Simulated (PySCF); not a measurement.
Someone meant to run PBE/def2-SVP (PySCF) on C₂HO (SMILES [CH-]=C=O), charge -1, singlet, geometry from GFN2-xTB (in this run its highest filled SCF level lies above zero, so its values depend strongly on the basis, on diffuse functions most of all).

Input for PySCF:
```python
from pyscf import gto, scf, dft

mol = gto.M(
    atom='''
C     0.017882   -0.126888   -1.227557
C     0.012039   -0.079027   -0.004614
H     0.100932   -0.678824   -2.129085
O    -0.035057    0.239289    1.190263
''',
    basis='def2-svp',
    charge=-1,
    spin=0,
    verbose=4,
)

mf = dft.RKS(mol)
mf.xc = 'pbe,'
mf.kernel()
```

The log (banner, timings and long lists left out):

```
PySCF version 2.14.0

[INPUT] verbose = 4
[INPUT] num. atoms = 4
[INPUT] num. electrons = 22
[INPUT] charge = -1
[INPUT] spin (= nelec alpha-beta = 2S) = 0
[INPUT] symmetry False subgroup None
[INPUT] Mole.unit = angstrom
[INPUT] Symbol           X                Y                Z      unit          X                Y                Z       unit  Magmom
[INPUT]  1 C      0.017882000000  -0.126888000000  -1.227557000000 AA    0.033792082559  -0.239783568494  -2.319746532293 Bohr   0.0
[INPUT]  2 C      0.012039000000  -0.079027000000  -0.004614000000 AA    0.022750412814  -0.149339386446  -0.008719196339 Bohr   0.0
[INPUT]  3 H      0.100932000000  -0.678824000000  -2.129085000000 AA    0.190733837205  -1.282791446782  -4.023387545920 Bohr   0.0
[INPUT]  4 O     -0.035057000000   0.239289000000   1.190263000000 AA   -0.066248128749   0.452190674621   2.249271086203 Bohr   0.0

nuclear repulsion = 52.1364290545846
number of shells = 21
number of NR pGTOs = 79
number of NR cGTOs = 47
basis = def2-svp
ecp = {}

******** <class 'pyscf.dft.rks.RKS'> ********
method = RKS
initial guess = minao
damping factor = 0
level_shift factor = 0
DIIS = <class 'pyscf.scf.diis.CDIIS'>
diis_start_cycle = 1
diis_space = 8
diis_damp = 0
SCF conv_tol = 1e-09
SCF conv_tol_grad = None
SCF max_cycles = 50
direct_scf = True
direct_scf_tol = 1e-13
XC library pyscf.dft.libxc version 7.1.2
    S. Lehtola, C. Steigemann, M. J. T. Oliveira, and M. A. L. Marques,  SoftwareX 7, 1–5 (2018)
XC functionals = pbe,
    J. P. Perdew, K. Burke, and M. Ernzerhof,  Phys. Rev. Lett. 77, 3865 (1996)
    J. P. Perdew, K. Burke, and M. Ernzerhof,  Phys. Rev. Lett. 78, 1396 (1997)
radial grids:
    Treutler-Ahlrichs [JCP 102, 346 (1995); DOI:10.1063/1.469408] (M4) radial grids

becke partition: Becke, JCP 88, 2547 (1988); DOI:10.1063/1.454033
pruning grids: <function nwchem_prune>
grids dens level: 3
symmetrized grids: False
atomic radii adjust function: <function treutler_atomic_radii_adjust>
small_rho_cutoff = 0
Set gradient conv threshold to 3.16228e-05
Initial guess from minao.
tot grids = 52128
init E= -151.292216056586
  HOMO = -0.24582116727052  LUMO = -0.00390845799942241  gap/eV = 6.58278
cycle= 1 E= -150.815237255014  delta_E= 0.477  |g|= 0.843  |ddm|= 2.45
  HOMO = 0.257666524778086  LUMO = 0.307618128288529  gap/eV = 1.35925
cycle= 2 E= -149.982670184248  delta_E= 0.833  |g|= 2.08  |ddm|=  4.5
  HOMO = 0.157731214116548  LUMO = 0.328121893221092  gap/eV = 4.63657
cycle= 3 E= -150.835030074394  delta_E= -0.852  |g|= 0.699  |ddm|= 4.01
  HOMO = 0.12087035883231  LUMO = 0.29401762313778  gap/eV = 4.71158
cycle= 4 E= -150.963368016873  delta_E= -0.128  |g|=  0.2  |ddm|= 0.844
  HOMO = 0.112689044791745  LUMO = 0.290654899883254  gap/eV = 4.84270
cycle= 5 E= -150.970857975279  delta_E= -0.00749  |g|= 0.107  |ddm|= 0.309
  HOMO = 0.120781010702947  LUMO = 0.290687478355192  gap/eV = 4.62339
cycle= 6 E= -150.973761833557  delta_E= -0.0029  |g|= 0.0185  |ddm|= 0.162
  HOMO = 0.120321661945461  LUMO = 0.292021262024223  gap/eV = 4.67218
cycle= 7 E= -150.973876519454  delta_E= -0.000115  |g|= 0.00112  |ddm|= 0.0342
  HOMO = 0.120246720231299  LUMO = 0.291869608182451  gap/eV = 4.67010
cycle= 8 E= -150.973876782998  delta_E= -2.64e-07  |g|= 0.000404  |ddm|= 0.00307
  HOMO = 0.120253512734864  LUMO = 0.291890831742811  gap/eV = 4.67049
cycle= 9 E= -150.973876826231  delta_E= -4.32e-08  |g|= 2.86e-05  |ddm|= 0.000572
  HOMO = 0.120253017287698  LUMO = 0.291892323816459  gap/eV = 4.67054
cycle= 10 E= -150.973876826421  delta_E= -1.9e-10  |g|= 6.47e-06  |ddm|= 5.9e-05
  HOMO = 0.120252774143023  LUMO = 0.29189268974429  gap/eV = 4.67056
Extra cycle  E= -150.973876826295  delta_E= 1.26e-10  |g|= 2.35e-05  |ddm|= 3.25e-05
converged SCF energy = -150.973876826295
```

### Question
Diagnose this run.

### Answer
A comma was put behind the name, which keeps the exchange part alone. The run ends without an error, but with the wrong result: -150.97388 Eh against -151.69785 Eh for the correct input (454.3 kcal/mol). Signs: functional in use pbe, in place of pbe. Mend: 'pbe'.
```diff
 mf = dft.RKS(mol)
-mf.xc = 'pbe,'
+mf.xc = 'pbe'
 mf.kernel()
```
